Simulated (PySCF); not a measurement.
In(Cl)2(Me)(SH2) (CH₅Cl₂InS), SMILES S.[CH3][In]([Cl])[Cl] (of its parts, which are bonded in the computed structure), neutral, multiplicity 1.

Geometry optimised at B3LYP-D3(BJ)/def2-SVP. The structure was generated by enumeration; whether it is a known compound was not checked. The def2 effective core potentials stand for the cores of In; spin–orbit coupling is left out.

Level of theory: PySCF with B3LYP-D3(BJ)/def2-SVP.

Frequencies are harmonic and unscaled.

```json
[
 {"mode": "1", "ν (cm⁻¹)": "48", "IR (km/mol)": "0.2", "moving atoms (share of kinetic energy)": "H 93 %"},
 {"mode": "2", "ν (cm⁻¹)": "51", "IR (km/mol)": "1.0", "moving atoms (share of kinetic energy)": "S 32 %, Cl 32 %, H 21 %"},
 {"mode": "3", "ν (cm⁻¹)": "76", "IR (km/mol)": "1.8", "moving atoms (share of kinetic energy)": "S 33 %, Cl 24 %, C 23 %, H 14 %"},
 {"mode": "4", "ν (cm⁻¹)": "93", "IR (km/mol)": "2.1", "moving atoms (share of kinetic energy)": "H 36 %, Cl 30 %, C 23 %"},
 {"mode": "5", "ν (cm⁻¹)": "99", "IR (km/mol)": "5.9", "moving atoms (share of kinetic energy)": "Cl 50 %, C 21 %, In 17 %, H 11 %"},
 {"mode": "6", "ν (cm⁻¹)": "111", "IR (km/mol)": "21.3", "moving atoms (share of kinetic energy)": "Cl 33 %, H 30 %, In 21 %, C 12 %"},
 {"mode": "7", "ν (cm⁻¹)": "116", "IR (km/mol)": "23.1", "moving atoms (share of kinetic energy)": "H 45 %, Cl 24 %, In 15 %, C 10 %"},
 {"mode": "8", "ν (cm⁻¹)": "151", "IR (km/mol)": "8.5", "moving atoms (share of kinetic energy)": "S 77 %, In 17 %"},
 {"mode": "9", "ν (cm⁻¹)": "328", "IR (km/mol)": "26.3", "moving atoms (share of kinetic energy)": "Cl 82 %, In 12 %"},
 {"mode": "10", "ν (cm⁻¹)": "351", "IR (km/mol)": "57.0", "moving atoms (share of kinetic energy)": "Cl 73 %, In 23 %"},
 {"mode": "11", "ν (cm⁻¹)": "414", "IR (km/mol)": "31.4", "moving atoms (share of kinetic energy)": "H 92 %"},
 {"mode": "12", "ν (cm⁻¹)": "435", "IR (km/mol)": "36.8", "moving atoms (share of kinetic energy)": "H 93 %"},
 {"mode": "13", "ν (cm⁻¹)": "505", "IR (km/mol)": "15.8", "moving atoms (share of kinetic energy)": "C 67 %, H 18 %, In 14 %"},
 {"mode": "14", "ν (cm⁻¹)": "724", "IR (km/mol)": "46.6", "moving atoms (share of kinetic energy)": "H 85 %, C 15 %"},
 {"mode": "15", "ν (cm⁻¹)": "739", "IR (km/mol)": "44.5", "moving atoms (share of kinetic energy)": "H 84 %, C 15 %"},
 {"mode": "16", "ν (cm⁻¹)": "1180", "IR (km/mol)": "2.4", "moving atoms (share of kinetic energy)": "H 83 %, C 17 %"},
 {"mode": "17", "ν (cm⁻¹)": "1190", "IR (km/mol)": "0.8", "moving atoms (share of kinetic energy)": "H 97 %"},
 {"mode": "18", "ν (cm⁻¹)": "1431", "IR (km/mol)": "1.3", "moving atoms (share of kinetic energy)": "H 95 %"},
 {"mode": "19", "ν (cm⁻¹)": "1434", "IR (km/mol)": "2.1", "moving atoms (share of kinetic energy)": "H 95 %"},
 {"mode": "20", "ν (cm⁻¹)": "2641", "IR (km/mol)": "16.7", "moving atoms (share of kinetic energy)": "H 97 %"},
 {"mode": "21", "ν (cm⁻¹)": "2677", "IR (km/mol)": "3.4", "moving atoms (share of kinetic energy)": "H 97 %"},
 {"mode": "22", "ν (cm⁻¹)": "3052", "IR (km/mol)": "5.2", "moving atoms (share of kinetic energy)": "H 98 %"},
 {"mode": "23", "ν (cm⁻¹)": "3166", "IR (km/mol)": "0.7", "moving atoms (share of kinetic energy)": "H 90 %, C 10 %"},
 {"mode": "24", "ν (cm⁻¹)": "3170", "IR (km/mol)": "1.5", "moving atoms (share of kinetic energy)": "H 90 %, C 10 %"}
]
```
